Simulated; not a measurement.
Input (PBE0/STO-3G):

Input:
```yaml
crystal:
  periodic: [false, false, false]
  atoms:
    - {symbol: N, position_ang: [-0.00000000, -0.00000000, -1.01096879]}
    - {symbol: P, position_ang: [0.00000000, 0.00000000, 0.47178544]}
basis:
  gaussian:
    orbitals: STO-3G
hamiltonian:
  xc: {name: PBE0}
```

End of the output:

```
integrals: 0.00 GiB planned
160 factors; integrals over basis functions are off by at most 1.5e-5 eV
mean field: 0.05 GiB planned
mean field evaluation 1: about -10640.6294 eV, gradient 4.7e1 eV
mean field evaluation 2: about -10607.9456 eV, gradient 9.6e1 eV
mean field evaluation 4: about -10647.5299 eV, gradient 5.1e0 eV
mean field evaluation 8: about -10647.5927 eV, gradient 6.9e-2 eV
mean field evaluation 16: about -10647.5927 eV, gradient 1.5e-6 eV
mean field -10647.59267879 eV, -391.2918137480 hartree, gradient 1.5e-6 eV, S^2 0.000000; 0 other end points of the search recorded, 0 dependent functions left out
reference -10647.59268768 eV, -391.2918140745 hartree; 11, 11 occupied and 3, 3 virtual orbitals, 160 factors
Total energy: -10647.59268768 eV, -391.2918140745 hartree
```
